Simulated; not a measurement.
Reaction (formal exchange of groups at a C–Si bond): `C=C[Si](O)(O)C=C` + `BCl` → `C=CBCl` + `C=C[SiH](O)O`

Isolated molecules relaxed with PBE0-D4/def2-TZVP; ΔE leaves out vibrations. CCSD(T)/CBS adds triple-zeta CCSD(T) − MP2 to the extrapolated MP2 energy (def2 sets, frozen cores). This one scheme is used for every species. Functionals use def2-TZVPP. One conformer a species, not always the lowest.

```tsv
level	ΔE (eV)
PBE0-D4	-0.28
ωB97M-V	-0.24
B2PLYP	-0.30
HF/def2-QZVPP	-0.31
```

**Question.** What does CCSD(T)/CBS give? (Best estimate.)

**Answer.** Computed: -0.24 eV. The listed levels differ from it by -0.04, 0.00, -0.06, -0.07 eV.

Largest T1 diagnostic among the species: 0.012.

In def2-TZVPP, CCSD(T) changes the Hartree–Fock value by +0.07 eV (the triples alone add +0.00 eV) and MP2 changes it by +0.06 eV. The D4 term adds +0.08 eV with B3LYP and +0.05 eV with PBE0; it sums over pairs of atoms, weighted by their polarisabilities, and B3LYP, whose exchange is more repulsive, gets the larger term.

B3LYP here is the variant with VWN-RPA as its local correlation; programs differ in this.

CCSD(T)/CBS has its own doubt, a few kJ/mol and more with outer-core shells, so smaller differences from it don't rank the levels.

Wall times of runs on species here (4 to 15 atoms): PBE0-D4/def2-TZVPP single point (4 runs), 0.55 to 2.5 s each on 2 to 4 threads, plus one NVIDIA H100 GPU for one of the runs; PBE0-D4/def2-TZVP vibrational analysis (3 runs), 3.1 s to 2.1 min each on 2 to 4 threads. They ran on AMD EPYC 7R13 or Arm Neoverse V2 (where recorded). Some hosts and some GPUs were shared, and the program was a development build.
